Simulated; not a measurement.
Ionisation of neutral nobelium, [Rn] 5f14 7s2, to [Rn] 5f14 7s1 as the strength of local exchange is varied. All-electron calculation, Dirac Kohn-Sham, Slater X-alpha exchange (alpha = 2/3 is LDA exchange), no correlation, spin-unpolarised, spherical densities, point nucleus. Program: a radial shooting solver on a logarithmic mesh with Libxc functionals.

alpha  E(No) (hartree)  exchange (hartree)  IE (eV)  -e of the level emptied (eV)  <r> of it (bohr)
0.666      -36782.4805           -554.3563    6.257                 3.484 (7s1/2)             3.809
0.667      -36783.3129           -555.2023    6.262                 3.489 (7s1/2)             3.808
0.744      -36847.4671           -620.4633    6.684                 3.870 (7s1/2)             3.726
0.772      -36870.8259           -644.2538    6.841                 4.014 (7s1/2)             3.697
0.847      -36933.4724           -708.1340    7.272                 4.409 (7s1/2)             3.622
0.888      -36967.7675           -743.1508    7.513                 4.632 (7s1/2)             3.582

NIST Atomic Spectra Database: 6.626 eV (measured). The Delta-SCF value meets it near alpha = 0.73. Spin polarisation and multiplet splitting are left out, so open shells lie too high by an amount that depends on their filling.

Beside tabulated values, note that spin-unpolarised runs miss the spin-polarisation part of the exchange energy of open shells.

Time and hardware: 12 timed runs behind this needed 0.31 to 0.38 s of wall time each (median 0.32 s), on one thread (processor not recorded).
